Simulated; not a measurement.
Values are calculated unless marked as measured or tabulated.
Ar+, configuration [Ne] 3s2 3p5 (the NIST ground configuration).

Code: a radial shooting solver on a logarithmic mesh with Libxc functionals. Model: Dirac Kohn-Sham, PBE, spin-unpolarised, spherical densities, point nucleus; open shells are shared between the two j in proportion to 2j + 1.

Energy parts (hartree):
part                       energy
total                  -528.64196
kinetic                 531.86242
electron-nucleus      -1253.93006
Hartree                 223.84286
exchange-correlation    -30.41718

Orbitals (lengths in bohr, moments of r in powers of bohr; <r^-3> diverges for s and p1/2; r(90%) holds 90 % of the orbital's charge):
[
 {"orbital": "1s1/2", "occ.": "2", "eigenvalue (hartree)": "-115.1790", "<r^4>": "0.0002523", "<r^-3>": "-", "<1/r>": "17.69", "r(90%)": "0.153"},
 {"orbital": "2s1/2", "occ.": "2", "eigenvalue (hartree)": "-11.42322", "<r^4>": "0.07413", "<r^-3>": "-", "<1/r>": "3.560", "r(90%)": "0.646"},
 {"orbital": "2p1/2", "occ.": "2", "eigenvalue (hartree)": "-9.01322", "<r^4>": "0.06473", "<r^-3>": "-", "<1/r>": "3.475", "r(90%)": "0.621"},
 {"orbital": "2p3/2", "occ.": "4", "eigenvalue (hartree)": "-8.93104", "<r^4>": "0.06617", "<r^-3>": "125.4", "<1/r>": "3.446", "r(90%)": "0.625"},
 {"orbital": "3s1/2", "occ.": "2", "eigenvalue (hartree)": "-1.34850", "<r^4>": "7.747", "<r^-3>": "-", "<1/r>": "1.015", "r(90%)": "2.06"},
 {"orbital": "3p1/2", "occ.": "1.66667", "eigenvalue (hartree)": "-0.81767", "<r^4>": "14.51", "<r^-3>": "-", "<1/r>": "0.8818", "r(90%)": "2.41"},
 {"orbital": "3p3/2", "occ.": "3.33333", "eigenvalue (hartree)": "-0.81037", "<r^4>": "14.81", "<r^-3>": "11.22", "<1/r>": "0.8763", "r(90%)": "2.42"}
]

The highest occupied level is 3p3/2 at -22.051 eV. The density falls to 0.001 e/bohr^3 at r = 3.44 bohr. Summed over all electrons, <r^2> = 20.09 bohr^2, which gives a Langevin (diamagnetic) susceptibility term of -15.9 x 10^-6 cm^3/mol.

Run on one thread of a shared host, so times are rough (AMD EPYC 7R43 64-Core Processor): 0.06 s of CPU time, 0.06 s wall, 13 iterations on 2546 mesh points.
